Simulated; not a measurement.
The mean radii <r> (bohr) of the occupied orbitals of an atom or ion are listed with their occupations. Method: Dirac Kohn-Sham, BLYP, spin-unpolarised, spherical densities, point nucleus; computed with a radial shooting solver on a logarithmic mesh with Libxc functionals.

| orbital | occ. | <r> |
|---|---|---|
| 1s1/2 | 2 | 0.01138 |
| 2s1/2 | 2 | 0.04689 |
| 2p1/2 | 2 | 0.03730 |
| 2p3/2 | 4 | 0.04918 |
| 3s1/2 | 2 | 0.1231 |
| 3p1/2 | 2 | 0.1149 |
| 3p3/2 | 4 | 0.1361 |
| 3d3/2 | 4 | 0.1165 |
| 3d5/2 | 6 | 0.1225 |
| 4s1/2 | 2 | 0.2651 |
| 4p1/2 | 2 | 0.2619 |
| 4p3/2 | 4 | 0.3018 |
| 4d3/2 | 4 | 0.2947 |
| 4d5/2 | 6 | 0.3059 |
| 4f5/2 | 6 | 0.2873 |
| 4f7/2 | 8 | 0.2926 |
| 5s1/2 | 2 | 0.5349 |
| 5p1/2 | 2 | 0.5497 |
| 5p3/2 | 4 | 0.6330 |
| 5d3/2 | 4 | 0.6868 |
| 5d5/2 | 6 | 0.7148 |
| 6s1/2 | 2 | 1.173 |
| 6p1/2 | 2 | 1.302 |
| 6p3/2 | 4 | 1.589 |
| 5f5/2 | 6 | 0.9774 |
| 5f7/2 | 8 | 1.013 |
| 7s1/2 | 2 | 3.348 |
| 7p1/2 | 1 | 4.530 |

Name the element and its charge. Open shells, if any, fill j = l - 1/2 first.

Answer. Z = 103, lawrencium, charge 0: Lr in [Rn] 5f14 7s2 7p1. The 1s radius gives Z: for a bare nucleus <r> = (2 gamma + 1)/(2Z) with gamma = sqrt(1 - (Z/c)^2), 0.01126 bohr for Z = 103, and screening makes it slightly larger (0.01138 here). The occupations add up to 103, and the charge is Z minus that.

Run time: the run behind this took 5.5 s (wall time) on one thread (processor not recorded).
